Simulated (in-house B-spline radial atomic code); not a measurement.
Og⁺: [Kr] 4d10 4f14 5s1 5p6 5d10 5f14 6s2 6p6 6d10 7s2 7p6 (with a hole in an inner shell)

Computed with a radial B-spline atomic code at the basis-set limit: Dirac-Hartree-Fock, average of configuration, Fermi nucleus of rms radius 6.13519 fm.

Z_r = [3n² - l(l+1)]/(2<r>); Z_e = n√(-2ε); the last column is Slater's effective charge. Values are occupation-weighted means over j. An effective charge above Z reflects the relativistic contraction of the inner shells.

| shell | electrons | ε (eV) | <r> (bohr) | Z_r | Z_e | Slater |
| --- | --- | --- | --- | --- | --- | --- |
| 1s | 2 | -222780 | 0.008824 | 170.00 | 127.96 | 117.70 |
| 2s | 2 | -46811 | 0.03612 | 166.11 | 117.31 | 113.85 |
| 2p | 6 | -35950 | 0.03712 | 134.69 | 102.81 | 113.85 |
| 3s | 2 | -12860 | 0.09676 | 139.51 | 92.23 | 106.75 |
| 3p | 6 | -9910.9 | 0.106 | 117.91 | 80.97 | 106.75 |
| 3d | 10 | -7496.5 | 0.1016 | 103.37 | 70.42 | 96.85 |
| 4s | 2 | -3871.1 | 0.2081 | 115.33 | 67.47 | 90.25 |
| 4p | 6 | -2893.5 | 0.2331 | 98.69 | 58.33 | 90.25 |
| 4d | 10 | -2014.5 | 0.2463 | 85.28 | 48.67 | 78.85 |
| 4f | 14 | -1364 | 0.2329 | 77.29 | 40.05 | 67.45 |
| 5s | 1 | -1118.2 | 0.4103 | 91.40 | 45.33 | 60.70 |
| 5p | 6 | -773.39 | 0.4698 | 77.69 | 37.70 | 60.70 |
| 5d | 10 | -453.43 | 0.5336 | 64.65 | 28.86 | 47.85 |
| 6s | 2 | -264.13 | 0.8034 | 67.22 | 26.44 | 29.20 |
| 5f | 14 | -196.19 | 0.6052 | 52.05 | 18.99 | 36.45 |
| 6p | 6 | -158.21 | 0.9748 | 54.37 | 20.46 | 29.20 |
| 6d | 10 | -57.941 | 1.269 | 40.19 | 12.38 | 15.85 |
| 7s | 2 | -46.92 | 1.772 | 41.49 | 13.00 | 9.25 |
| 7p | 6 | -21.638 | 2.422 | 29.93 | 8.83 | 9.25 |

The least bound orbital is 7p3/2 at -17.09 eV, and it is also the most diffuse (<r> = 2.65 bohr). The part-filled 5s shell lies below the filled 7p shell in orbital energy.

Spin-orbit splittings of the orbital energies (j = l + 1/2 above j = l - 1/2 when positive): 2p 14780 eV, 3p 3630 eV, 3d 570.9 eV, 4p 1062 eV, 4d 161.3 eV, 4f 47.71 eV, 5p 315 eV, 5d 43.93 eV, 5f 10.41 eV, 6p 80.78 eV, 6d 7.953 eV, 7p 13.66 eV.

Run time: the run behind this took 2.9 s (wall time) on one thread (processor not recorded).
